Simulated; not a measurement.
Values are calculated unless marked as measured or tabulated.
Species: Cm VIII. Configuration: [Hg] 5f5 6p4 (the NIST ground configuration). Level of theory: non-relativistic Kohn-Sham, PBE, spin-polarised, spherical densities, point nucleus; open shells are filled with parallel spins first (spin-orbit coupling, left out, can overturn this in heavy ions); relativity is left out, which matters for an element this heavy (a radial shooting solver on a logarithmic mesh with Libxc functionals).

Normalised radial functions P(r) = r R(r), r in bohr:

r           5d up  5d down  6s down
0.001663   0.0001   0.0001   0.0548
0.002582   0.0002   0.0002   0.0774
0.003977   0.0008   0.0008   0.1028
0.006176   0.0027   0.0027   0.1242
0.009513   0.0088   0.0089   0.1238
0.01477    0.0280   0.0281   0.0741
0.02275    0.0795   0.0799  -0.0417
0.03533    0.1999   0.2010  -0.1797
0.05441    0.3956   0.3977  -0.1708
0.08449    0.5300   0.5328   0.1077
0.1301     0.2345   0.2354   0.2809
0.2021    -0.5264  -0.5295  -0.1578
0.3113    -0.6204  -0.6225  -0.3374
0.4794     0.5628   0.5687   0.4256
0.7444     1.3225   1.3251   0.2462
1.147      0.7226   0.7168  -0.8716
1.78       0.1270   0.1256  -0.7983
2.743      0.0055   0.0056  -0.1761
4.258      0.0000   0.0000  -0.0067

5d up: eigenvalue -219.29 eV, 2 radial nodes at r = 0.151, 0.402 bohr, <r> = 0.796 bohr, 90 % of the charge inside 1.15 bohr. 5d down: eigenvalue -215.21 eV, 2 radial nodes at r = 0.151, 0.402 bohr, <r> = 0.794 bohr, 90 % of the charge inside 1.15 bohr. 6s down: eigenvalue -117.00 eV, 5 radial nodes at r = 0.0199, 0.0736, 0.180, 0.385, 0.817 bohr, <r> = 1.46 bohr, 90 % of the charge inside 2.05 bohr.

Timing: the calculation behind this took 0.27 s of wall time on one thread (processor not recorded).
